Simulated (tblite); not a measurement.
C₇H₇FOSi.
SMILES with atom numbers: `[O:1]=[C:2]([F:3])[c:4]1[cH:5][cH:6][cH:7][c:8]([SiH3:9])[cH:10]1` (hydrogens: H11 on C5; H12 on C6; H13 on C7; H14, H15, H16 on Si9; H17 on C10)

Structure optimised with GFN2-xTB, isolated species.

Q: What internal coordinates does the optimisation give?

A: 
| bond | length (Å) |
| --- | --- |
| O1=C2 | 1.185 |
| C2–F3 | 1.372 |
| C2–C4 | 1.460 |
| C4–C5 | 1.396 |
| C5–C6 | 1.381 |
| C6–C7 | 1.386 |
| C7–C8 | 1.393 |
| C8–Si9 | 1.893 |
| C8–C10 | 1.387 |
| C4–C10 | 1.396 |
| C5–H11 | 1.079 |
| C6–H12 | 1.080 |
| C7–H13 | 1.081 |
| Si9–H14, Si9–H15, Si9–H16 | 1.463 |
| C10–H17 | 1.080 |

Bonds in one row agree within 0.01 Å and their mean is given. A selection of angles:
| angle | degrees |
| --- | --- |
| O1–C2–F3 | 118.4 |
| O1–C2–C4 | 129.3 |
| F3–C2–C4 | 112.2 |
| C2–C4–C5 | 122.0 |
| C2–C4–C10 | 118.1 |
| C5–C4–C10 | 119.9 |
| C4–C5–C6 | 119.3 |
| C5–C6–C7 | 120.2 |
| C6–C7–C8 | 121.6 |
| C7–C8–Si9 | 121.8 |
| C7–C8–C10 | 117.8 |
| Si9–C8–C10 | 120.4 |
| C4–C10–C8 | 121.2 |

Dihedral angles: O1–C2–C4–C5 180° (antiperiplanar). The mirror-image conformer, all signs reversed, is as good.

The 10 heavy atoms lie in one plane (0.003 Å rms). Si9 (SiH3 silicon) is tetrahedral (angles from 108.2° to 110.9°). Of the pairs four or more bonds apart, F3···H11 is among the closest relative to their van der Waals radii: 2.38 Å, 89 % of the sum of Bondi's values. The C–C distances run from 1.381 Å (C5–C6, aromatic) to 1.460 Å (C2–C4, drawn single), a spread of 0.079 Å. The 6-membered ring C4–C5–C6–C7–C8–C10 has internal angles of 117.8° to 121.6° (sum 720°, against 720° for a flat polygon); it is planar, 0.00 Å rms from its mean plane, widest ring torsion 0°.

GFN2-xTB frequencies show an imaginary mode (21i cm⁻¹), so the point is no minimum at that level.

These are computed values.

Wall time of the runs with 17 atoms in the input: GFN2-xTB geometry optimisation, 0.29 s; GFN2-xTB harmonic vibrations run, 0.68 s. They ran on one thread of Intel Xeon Platinum 8488C. This isn't a like-for-like benchmark. The hosts were shared with other jobs.
